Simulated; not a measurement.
Reactions of CH6FGaOSi (`O[SiH]([GaH2])CF`).

Computed with an electronic-structure code on PBE0-D4/def2-TZVP structures; ΔE is electronic, products minus reactants. CCSD(T)/CBS adds triple-zeta CCSD(T) − MP2 to the extrapolated MP2 energy (def2 sets, frozen cores). This one scheme is used for every species, atoms too. For atomizations the MP2-based limit and the directly extrapolated one differ by several kJ/mol either way, and by 10 to 25 for some Ge, Se and Sn compounds, so smaller differences from it don't rank the levels. DFT in def2-TZVPP. No spin–orbit coupling; open shells (•) take unrestricted orbitals. Spin–orbit coupling would lower the free atoms: a little for C, F, O, Si; clearly for Ga. Elements past krypton have def2 core potentials. Bonds to Ga, Ge, I are less sure, by a few kJ/mol each and by 10 to 20 or more in all where they break to atoms, as the def2 sets lack core-valence functions. Scalar relativity is left out up to krypton. Each species was taken in one conformer, which may not be the lowest.

```csv
reaction,ωB97X-V (eV),MP2/CBS(def2) (eV),CCSD(T)/CBS(def2) (eV)
`O[SiH]([GaH2])CF` + NH₃ → `N[SiH](O)[GaH2]` + `CF`,-0.77,-0.84,-0.79
`O[SiH]([GaH2])CF` + HI → `O[SiH](I)CF` + `[GaH3]`,-0.87,-1.04,-0.89
`O[SiH]([GaH2])CF` + `C=O` → `O=C[SiH](O)CF` + `[GaH3]`,0.19,0.22,0.23
`O[SiH]([GaH2])CF` → C• + F• + Ga• + 6 H• + O• + Si•,37.27,37.69,37.17
`O[SiH]([GaH2])CF` + SiH₄ → `O[SiH]([SiH3])[GaH2]` + `CF`,-0.10,-0.11,-0.14
`O[SiH]([GaH2])CF` + `[OH][GeH2][F]` → `O[SiH](O)CF` + `[F][GeH2][GaH2]`,-0.93,-0.98,-0.97
`O[SiH]([GaH2])CF` + Cl₂ → `O[SiH](Cl)CF` + `[Cl][GaH2]`,-4.22,-4.43,-4.21
`O[SiH]([GaH2])CF` + `C=N` → `C=N[SiH](O)[GaH2]` + `CF`,-0.58,-0.68,-0.62
`O[SiH]([GaH2])CF` + `NC1(O)C=N1` → `FC[SiH2][GaH2]` + `NC1(O)N=C1O`,1.05,1.22,1.18
`O[SiH]([GaH2])CF` + H₂ → `C[SiH](O)[GaH2]` + H–F,-1.21,-1.45,-1.37
```

Largest T1 diagnostic: 0.015, for `C=O`.

Wall-clock times of runs on species here (2 to 11 atoms): PBE0-D4/def2-TZVPP single point (25 runs), 0.05 to 6.5 s each on 2 to 4 threads; PBE0-D4/def2-TZVP vibrational analysis (21 runs), 0.15 s to 4.6 min each on 2 to 4 threads, plus one NVIDIA H100 GPU for one of the runs. They ran on various AMD EPYC, Arm Neoverse and Intel Xeon processors (where recorded). Some hosts and some GPUs were shared, and the program was a development build.
